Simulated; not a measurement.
Reaction (formal exchange of groups at the Hf–C bond): `C#[C][Hf]([Cl])([Cl])[Cl]` + CH₃SH → `[SH][Hf]([Cl])([Cl])[Cl]` + `C#CC`

Computed with an electronic-structure code on PBE0-D4/def2-TZVP structures; ΔE is electronic, products minus reactants. CCSD(T)/CBS adds triple-zeta CCSD(T) − MP2 to the extrapolated MP2 energy (def2 sets, frozen cores). This one scheme is used for every species. Functionals use def2-TZVPP. def2 core potentials past Kr. For Hf outer-core shells are correlated without core-valence functions, which leaves a few kJ/mol of doubt a bond. Each species was taken in one conformer, which may not be the lowest.

`C#[C][Hf]([Cl])([Cl])[Cl]`:

```xyz
7

C    -0.796   -2.103    0.141
C    -0.367   -0.969    0.064
Hf    0.393    1.038   -0.070
Cl    0.151    2.040    2.010
Cl    2.631    0.923   -0.675
Cl   -0.840    2.170   -1.679
H    -1.172   -3.099    0.209
```

CH₃SH:

```xyz
6

C     0.425    0.165   -0.184
S    -0.677   -1.065    0.548
H     0.063    0.498   -1.156
H     1.384   -0.333   -0.323
H     0.569    1.017    0.479
H    -1.763   -0.282    0.636
```

`[SH][Hf]([Cl])([Cl])[Cl]`:

```xyz
6

S    -1.173    0.363    1.554
Hf    0.309    0.193   -0.345
Cl    1.037    2.351   -0.777
Cl    2.069   -1.229    0.186
Cl   -0.855   -0.709   -2.143
H    -1.386   -0.969    1.525
```

`C#CC`:

```xyz
7

C     0.997    1.136   -0.779
C     0.293    0.334   -0.229
C    -0.557   -0.634    0.435
H     1.621    1.846   -1.266
H    -1.437   -0.859   -0.171
H    -0.019   -1.569    0.610
H    -0.899   -0.254    1.400
```

```csv
level,ΔE (eV)
BLYP-D4,-0.99
r2SCAN-D4,-1.07
PBE-QIDH,-1.08
r2SCAN,-1.07
LC-ωPBE,-1.10
CCSD(T)/def2-SVP,-1.07
CCSD(T)/def2-TZVPP,-0.97
SCS-MP2/def2-QZVPP,-0.97
```

Q: What does CCSD(T)/CBS give? (An estimate is asked.)

A: Computed: -1.00 eV. The listed levels differ from it by 0.01, -0.07, -0.08, -0.07, -0.10, -0.07, 0.03, 0.03 eV.

Q: What do rigid-rotor, harmonic-oscillator terms from PBE0-D4/def2-TZVP frequencies (298.15 K, 1 bar) make of the CCSD(T)/CBS value? (Estimate.)

A: Computed: ΔZPE = 0.00 eV, ΔH = -1.00 eV, ΔS = -3 J/(mol·K), ΔG = -0.99 eV.

Largest T1 diagnostic among the species: 0.014.

At CCSD(T), def2-SVP lies −0.06 eV from the extrapolated value and def2-TZVPP +0.04 eV. Leaving LDA and LC-ωPBE aside and taking each functional with its dispersion term where it has one, the values spread over 0.11 eV, from PBE0-D4 to BLYP-D4. LDA lies −0.16 eV from PBE without D4.

CCSD(T)/CBS has its own doubt, a few kJ/mol and more with outer-core shells, so smaller differences from it don't rank the levels.

Wall times of runs on species here (6 to 7 atoms): BLYP-D4/def2-TZVPP single point (4 runs), 0.3 to 3.1 s each; PBE0-D4/def2-TZVPP single point (4 runs), 0.35 to 4.4 s each; r2SCAN-D4/def2-TZVPP single point (4 runs), 0.65 to 7 s each; CCSD(T)/def2-QZVPP single point, 14 s; PBE0-D4/def2-TZVP relaxation (4 runs), 2.7 to 43 s each; PBE0-D4/def2-TZVP vibrational analysis (4 runs), 7.5 s to 2.6 min each. They ran on 4 threads of various Arm Neoverse and Intel Xeon processors. The hosts were shared, and the program was a development build.
